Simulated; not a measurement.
(1) Predict a relaxed structure of Cu(CO)(CN) (CuC2NO), charge 0, singlet, at PBE0-D4/def2-SVP.

Results:

(1) 
```xyz
5

Cu   -0.019    0.005    0.015
C    -1.110    1.316    0.706
O    -1.771    2.129    1.121
C     1.102   -1.315   -0.699
N     1.798   -2.135   -1.144
```
Point group C∞v (tolerance 0.1 Å). The metal has 2 neighbours: C 1.84 Å, C 1.87 Å. This is one stationary point.

The PBE0-D4/def2-SVP relaxation behind this (5 atoms in its input) took 5 s of wall time on 4 threads of AMD EPYC 7B13. The host was shared, so the time is rough. The program was a development build.
